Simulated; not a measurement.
Results of a calculation; reference values are marked as such.
Kr II, 35 electrons, occupied as [Ar] 3d10 4s2 4p5 (the NIST ground configuration).

Code: a radial shooting solver on a logarithmic mesh with Libxc functionals. Model: Dirac Kohn-Sham, PBE, spin-unpolarised, spherical densities, point nucleus; open shells fill j = l - 1/2 first.

Energy parts (hartree):
| part | energy |
|---|---|
| total | -2789.96307 |
| kinetic | 2865.15748 |
| electron-nucleus | -6726.62289 |
| Hartree | 1167.73858 |
| exchange-correlation | -96.23624 |

Orbitals (lengths in bohr, moments of r in powers of bohr):
orbital  occ.  eigenvalue (hartree)       <r^4>      <r>   <1/r>
1s1/2       2             -520.5708  0.00001386  0.04148   36.77
2s1/2       2             -68.92131    0.002721   0.1832   8.228
2p1/2       2             -62.32467    0.001863   0.1573   8.197
2p3/2       4             -60.34640    0.002023   0.1613   7.911
3s1/2       2             -10.13182      0.1653   0.5301   2.714
3p1/2       2              -7.80257      0.1869   0.5334   2.599
3p3/2       4              -7.51158      0.2017   0.5438   2.531
3d3/2       4              -3.45356      0.3025   0.5532   2.283
3d5/2       6              -3.40566      0.3110   0.5571   2.265
4s1/2       2              -1.24717       11.49    1.538  0.8681
4p1/2       2              -0.73507       24.01    1.805  0.7324
4p3/2       3              -0.70874       26.06    1.842  0.7157

The highest occupied level is 4p3/2 at -19.286 eV. The density falls to 0.001 e/bohr^3 at r = 3.73 bohr.

Timing: the run behind this took 0.14 s on one thread of Arm Neoverse N1. The host was shared with other jobs, which can slow a run.
